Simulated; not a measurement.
The gradient vanishes at this geometry of Mo(O)2Cl.

```xyz
4

Mo     0.0133    -0.1158     0.1250
O      1.7908    -0.5118    -0.4930
O     -0.7092    -0.8573     1.4120
Cl    -1.0947     1.4850    -1.0440
```
Charge 0, spin multiplicity 4.

### Question
Minimum or saddle, according to PBE0/def2-TZVP with def2 ECPs, unrestricted?

### Answer
Minimum. Modes (cm⁻¹): 126, 129, 203, 415, 619, 1071. At this level the state lies 55.1 kcal/mol above the end found at multiplicity 2. At this point <S²> = 3.77. Spin–orbit coupling is left out, which matters for heavy atoms.
